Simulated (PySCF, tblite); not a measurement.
Isomers of C8H9ClSi. Method: GFN2-xTB as coded in tblite; computed harmonic values from a numerical Hessian at the method's own geometry, unscaled. This tight-binding method is rough: wavenumbers can miss measured ones by several per cent, in bad cases by 10 to 20. Modes of hydrogen on silicon can be 10 to 20 % off. One conformer each.

Electronic energies: PBE0/pcSseg-1 single points on the GFN2-xTB geometries (PySCF, gas phase).

```json
{"SMILES": "C#C[SiH2]C#CCC1(Cl)CC1", "electronic energy, lowest = 0 (kJ/mol)": "315.0"}
{"SMILES": "C#C/C=C1/C(=C)C[C@H]1[SiH2]Cl", "electronic energy, lowest = 0 (kJ/mol)": "145.3"}
{"SMILES": "C#C[SiH2]/C=C/C(Cl)=C/C=C", "electronic energy, lowest = 0 (kJ/mol)": "233.9"}
{"SMILES": "C#C/C=C(/C#C)C[SiH2]CCl", "electronic energy, lowest = 0 (kJ/mol)": "331.0"}
{"SMILES": "Clc1ccc([SiH]2CC2)cc1", "electronic energy, lowest = 0 (kJ/mol)": "0.0"}
{"SMILES": "C#C/C=C/C(Cl)=C/[SiH2]C=C", "electronic energy, lowest = 0 (kJ/mol)": "274.7"}
```

Task: How do GFN2-xTB zero-point energies change the relative energies?

Result: 
```json
{"SMILES": "Clc1ccc([SiH]2CC2)cc1", "ZPE (kJ/mol)": "367.3", "of it from modes above 1550 cm⁻¹": "180.0", "electronic (kJ/mol)": "0.0", "with ZPE, lowest = 0 (kJ/mol)": "0.0", "lowest mode (cm⁻¹)": "37", "rings": "2"}
{"SMILES": "C#C/C=C1/C(=C)C[C@H]1[SiH2]Cl", "ZPE (kJ/mol)": "352.0", "of it from modes above 1550 cm⁻¹": "190.2", "electronic (kJ/mol)": "145.3", "with ZPE, lowest = 0 (kJ/mol)": "129.9", "lowest mode (cm⁻¹)": "28", "rings": "1"}
{"SMILES": "C#C[SiH2]/C=C/C(Cl)=C/C=C", "ZPE (kJ/mol)": "344.7", "of it from modes above 1550 cm⁻¹": "199.2", "electronic (kJ/mol)": "233.9", "with ZPE, lowest = 0 (kJ/mol)": "211.3", "lowest mode (cm⁻¹)": "22", "rings": "0"}
{"SMILES": "C#C/C=C/C(Cl)=C/[SiH2]C=C", "ZPE (kJ/mol)": "343.1", "of it from modes above 1550 cm⁻¹": "199.4", "electronic (kJ/mol)": "274.7", "with ZPE, lowest = 0 (kJ/mol)": "250.4", "lowest mode (cm⁻¹)": "30", "rings": "0"}
{"SMILES": "C#C[SiH2]C#CCC1(Cl)CC1", "ZPE (kJ/mol)": "349.6", "of it from modes above 1550 cm⁻¹": "183.1", "electronic (kJ/mol)": "315.0", "with ZPE, lowest = 0 (kJ/mol)": "297.3", "lowest mode (cm⁻¹)": "5", "rings": "1"}
{"SMILES": "C#C/C=C(/C#C)C[SiH2]CCl", "ZPE (kJ/mol)": "342.9", "of it from modes above 1550 cm⁻¹": "194.0", "electronic (kJ/mol)": "331.0", "with ZPE, lowest = 0 (kJ/mol)": "306.6", "lowest mode (cm⁻¹)": "22", "rings": "0"}
```

The zero-point energies span 24.4 kJ/mol, from `C#C/C=C(/C#C)C[SiH2]CCl` to `Clc1ccc([SiH]2CC2)cc1`. The order is unchanged.

Task: And how do the electronic energies of GFN2-xTB itself compare?

Result: `Clc1ccc([SiH]2CC2)cc1` 0.0; `C#C/C=C1/C(=C)C[C@H]1[SiH2]Cl` 28.6; `C#C[SiH2]/C=C/C(Cl)=C/C=C` 213.0; `C#C/C=C/C(Cl)=C/[SiH2]C=C` 230.7; `C#C[SiH2]C#CCC1(Cl)CC1` 231.4; `C#C/C=C(/C#C)C[SiH2]CCl` 258.0 kJ/mol, lowest = 0. Against the energies above, taken from the same isomer `Clc1ccc([SiH]2CC2)cc1`, the largest difference is 116.7 kJ/mol.

Task: What do entropy and thermal enthalpy add at 298.15 K and 1 bar (rigid rotor, harmonic oscillator, one conformer each)?

Result: 
| SMILES | point group | symmetry number | S (J/(mol K)) | H − H(0) (kJ/mol) | ZPE + H − H(0) − TS (kJ/mol) |
| --- | --- | --- | --- | --- | --- |
| Clc1ccc([SiH]2CC2)cc1 | Cs | 1 | 425.3 | 29.60 | 270.1 |
| C#C/C=C1/C(=C)C[C@H]1[SiH2]Cl | C1 | 1 | 461.5 | 33.74 | 248.1 |
| C#C/C=C/C(Cl)=C/[SiH2]C=C | C1 | 1 | 487.9 | 36.81 | 234.4 |

Not tabulated: `C#C[SiH2]/C=C/C(Cl)=C/C=C` (lowest mode only 22 cm⁻¹); `C#C[SiH2]C#CCC1(Cl)CC1` (lowest mode only 5 cm⁻¹); `C#C/C=C(/C#C)C[SiH2]CCl` (lowest mode only 22 cm⁻¹).

Wall times with 19 atoms in the input: PBE0/pcSseg-1 NMR shielding in PySCF (6 runs), 60 s to 2.1 min each. They ran on one thread of Arm Neoverse N1 or Arm Neoverse V2. The times give a sense of scale. The hosts were shared with other jobs, which can slow a run.
